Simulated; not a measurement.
A made-up structure of C2H3NSi, singlet:

C1  (0.422, -0.383, 0.132)
C2  (0.673, 0.752, -0.441)
N3  (0.966, 1.799, -0.977)
Si4  (-0.738, -1.300, 0.711)
H5  (1.211, 2.680, -1.428)
H6  (-2.187, -0.985, 0.736)
H7  (-0.357, -2.600, 1.285)
(Å)

It is relaxed with PBE-D4/def2-SVP and then PBE0-D4/def2-TZVP. Atoms count as bonded within 1.22 times the sum of their covalent radii (H–H: 0.88 Å). The end point is not checked to be a true minimum.

(1) Does its bonding change? (A judgement: the text doesn't fix the answer.)

Results:

(1) The calculation gives: No: no bond forms or breaks.

Where it ends: The first stage lowers the energy by 0.76 eV in 16 steps. It ends as C₂H₃NSi (N=C=C=[SiH2]):
C1  (-0.094, 0.009, 0.008)
C2  (0.446, 1.025, -0.543)
N3  (0.853, 2.047, -1.081)
Si4  (-0.795, -1.320, 0.727)
H5  (1.850, 2.133, -1.244)
H6  (-2.249, -1.440, 0.961)
H7  (-0.021, -2.490, 1.191)
(Å)

For scale, one of the runs: PBE0-D4/def2-TZVP relaxation, 148 basis functions, launched by `dft run in.yaml --threads 2 --pin off --events-out ev --progress --plain --max-ram 4352MiB`. The run took about 24 s on 2 CPU threads of an Arm Neoverse V1 (shared host).
